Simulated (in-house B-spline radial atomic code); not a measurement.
Spin-orbit splittings of orbital energies (j = l + 1/2 less j = l - 1/2) and ratios of mean radii (lower j over upper j) along the 66-electron series, configuration [Kr] 4d10 4f14 5s2 5p4. Computed with a B-spline radial code for spherical atoms: Dirac-Hartree-Fock, average of the configuration, finite nuclei.

```
  ion   Z  splitting of 4d (eV)  radius ratio of 4d  splitting of 4f (eV)  radius ratio of 4f  splitting of 4p (eV)  radius ratio of 4p
  W8+  74                13.049             0.97843                 2.407             0.98672                69.632             0.93571
 Re9+  75                 14.08             0.97812                2.6856             0.98709                74.968             0.93416
Os10+  76                     ?                   ?                     ?                   ?                     ?                   ?
Ir11+  77                16.357             0.97748                3.3114             0.98749                86.745             0.93103
Pt12+  78                17.607             0.97715                3.6601             0.98758                93.222             0.92943
Au13+  79                18.935             0.97681                4.0337             0.98762                100.12             0.92781
Hg14+  80                20.344             0.97646                4.4334             0.98761                107.45             0.92616
Tl15+  81                21.836             0.97609                  4.86             0.98758                115.25             0.92448
Pb16+  82                23.415             0.97572                5.3147             0.98751                123.53             0.92277
Bi17+  83                25.082             0.97533                5.7984             0.98742                132.31             0.92102
Po18+  84                     ?                   ?                     ?                   ?                     ?                   ?
At19+  85                28.698             0.97453                6.8577             0.98718                151.51              0.9174
Rn20+  86                30.653             0.97411                7.4356             0.98703                161.97             0.91554
Fr21+  87                 32.71             0.97368                8.0473             0.98687                173.05             0.91363
Ra22+  88                     ?                   ?                     ?                   ?                     ?                   ?
Ac23+  89                37.145             0.97279                9.3767             0.98651                197.19             0.90967
Th24+  90                 39.53             0.97233                10.097             0.98631                 210.3             0.90762
Pa25+  91                42.031             0.97186                10.856              0.9861                224.18             0.90552
 U26+  92                44.652             0.97138                11.655             0.98588                238.82             0.90337
Np27+  93                47.398             0.97089                12.496             0.98566                254.31             0.90117
Pu28+  94                50.272             0.97039                13.379             0.98542                270.65             0.89892
```

(1) Fill in the row of Os10+.

(2) Fill in the row of Po18+.

(3) Fill in the row of Ra22+.

(4) With what power of Z does the column «splitting of 4f (eV)» change over this range?

Answers

(1) splitting of 4d (eV): 15.182; radius ratio of 4d: 0.9778; splitting of 4f (eV): 2.9868; radius ratio of 4f: 0.98733; splitting of 4p (eV): 80.666; radius ratio of 4p: 0.9326.

(2) splitting of 4d (eV): 26.843; radius ratio of 4d: 0.97494; splitting of 4f (eV): 6.3124; radius ratio of 4f: 0.98731; splitting of 4p (eV): 141.63; radius ratio of 4p: 0.91923.

(3) splitting of 4d (eV): 34.873; radius ratio of 4d: 0.97324; splitting of 4f (eV): 8.6939; radius ratio of 4f: 0.98669; splitting of 4p (eV): 184.78; radius ratio of 4p: 0.91167.

(4) A fit of the logarithm of its size against log Z from Z = 74 to 94 has slope 7.14. An unscreened hydrogenic electron would give 4 at low Z; screening and relativity both raise the apparent power.

Cost: 21 timed runs behind this took 0.94 to 1.9 s of wall time each (median 1.3 s), on one thread (processor not recorded).
